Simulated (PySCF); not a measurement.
In(F)2(Cl)(NH3) (ClF2H3InN), SMILES N.[F][In]([F])[Cl] (of its parts, which are bonded in the computed structure), neutral, multiplicity 1. Atoms are numbered in the order given.

```xyz
8

In     0.2014     0.1455     0.0000
F      0.7389     1.0338     1.6721
F      0.7389     1.0338    -1.6721
Cl    -0.1854    -2.1750     0.0000
N     -1.9076     1.0745     0.0000
H     -2.6651     0.3882     0.0000
H     -1.9998     1.6648    -0.8305
H     -1.9998     1.6648     0.8305
```
Charge 0, spin multiplicity 1.

Geometry: B3LYP-D3(BJ)/def2-SVP. The structure was generated by enumeration; whether it is a known compound was not checked. The def2 effective core potentials stand for the cores of In; spin–orbit coupling is left out.

These are B3LYP/def2-TZVP (PySCF) values and carry that method's errors.

ESP charges are fitted to the potential on shells at 1.4 to 2.0 van der Waals radii. Atomic charges (e):

```csv
atom,Löwdin,Mulliken,ESP fit
In1,0.09,1.17,1.07
F2,-0.27,-0.50,-0.47
F3,-0.27,-0.50,-0.47
Cl4,0.05,-0.38,-0.35
N5,-0.14,-0.64,-0.99
H6,0.18,0.28,0.38
H7,0.18,0.29,0.41
H8,0.18,0.29,0.41
```
